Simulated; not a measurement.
Q: All-electron atom: the radon ion Rn3+ in [Hg] 6p(up 3, down 0). Method: scalar-relativistic Kohn-Sham, LDA (Slater exchange, Perdew-Wang correlation), spin-polarised, spherical densities, finite nucleus; Fermi nuclear charge, rms radius 5.6915 fm; computed with a radial shooting solver on a logarithmic mesh with Libxc functionals. Some entries of the table are withheld. Estimate them.

| orbital | occ. | eigenvalue (Ry) | r(max) (bohr) | <1/r> (bohr^-1) |
|---|---|---|---|---|
| 1s up | 1 | -7240.250 | 0.009136 | 109.1 |
| 1s down | 1 | -7240.244 | 0.009136 | 109.1 |
| 2s up | 1 | -1320.585 | 0.05346 | 25.68 |
| 2s down | 1 | -1320.581 | 0.05346 | 25.68 |
| 2p up | 3 | -1121.149 | 0.04491 | 22.17 |
| 2p down | 3 | -1121.144 | 0.04491 | 22.17 |
| 3s up | 1 | -325.6172 | 0.1509 | 9.507 |
| 3s down | 1 | -325.6131 | 0.1509 | 9.507 |
| 3p up | 3 | -269.1974 | 0.1520 | 8.502 |
| 3p down | 3 | -269.1929 | 0.1520 | 8.502 |
| 3d up | 5 | -214.9065 | 0.1239 | 7.948 |
| 3d down | 5 | -214.9024 | 0.1239 | 7.948 |
| 4s up | 1 | -79.32754 | 0.3376 | 4.122 |
| 4s down | 1 | -79.32108 | 0.3376 | 4.122 |
| 4p up | 3 | -60.84078 | 0.3578 | 3.678 |
| 4p down | 3 | -60.83380 | 0.3578 | 3.679 |
| 4d up | 5 | -40.48110 | 0.3623 | 3.317 |
| 4d down | 5 | -40.47346 | 0.3623 | 3.317 |
| 4f up | 7 | -18.27403 | 0.3203 | 2.951 |
| 4f down | 7 | -18.26585 | 0.3203 | 2.952 |
| 5s up | 1 | -17.13119 | 0.7190 | 1.795 |
| 5s down | 1 | -17.11386 | 0.7190 | 1.796 |
| 5p up | 3 | -11.70683 | 0.7999 | 1.547 |
| 5p down | 3 | -11.68687 | 0.7999 | 1.548 |
| 5d up | 5 | -5.71043 | 0.9348 | 1.225 |
| 5d down | 5 | -5.67161 | 0.9336 | 1.232 |
| 6s up | 1 | -3.82732 | 1.619 | 0.7286 |
| 6s down | 1 | -3.68657 | 1.605 | 0.7364 |
| 6p up | 3 | (1) | 1.942 | 0.5921 |
| 6p down | 0 | (2) | 1.931 | 0.5917 |

A: 
(1) 6p up eigenvalue (Ry): -2.62789
(2) 6p down eigenvalue (Ry): -2.47001

Cost: the run behind this took 0.38 s of wall time on one thread (processor not recorded).
